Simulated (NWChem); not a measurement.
```tsv
	SMILES	formula	geometry optimised at
A	[OH][AlH][OH]	AlH3O2	PBE0/def2-SVP
B	[S]=[W]([Cl])([OH])=[NH]	WNH2SOCl	PBE0/def2-SVP
C	[F][Sb]([F])([F])([F])[F]	SbF5	PBE0/def2-SVP
D	[Sn]([OH])[SiH3]	SnSiH4O, singlet	PBE0/def2-SVP
```

### Question
Rank by dipole moment, lowest first, as NWChem gives it at B3LYP/def2-SVP; def2 core potentials past Kr. Flexible species stand in one conformer each, which need not be the lowest.

### Answer
C (0.01 D), D (0.90 D), A (1.45 D), B (3.46 D)
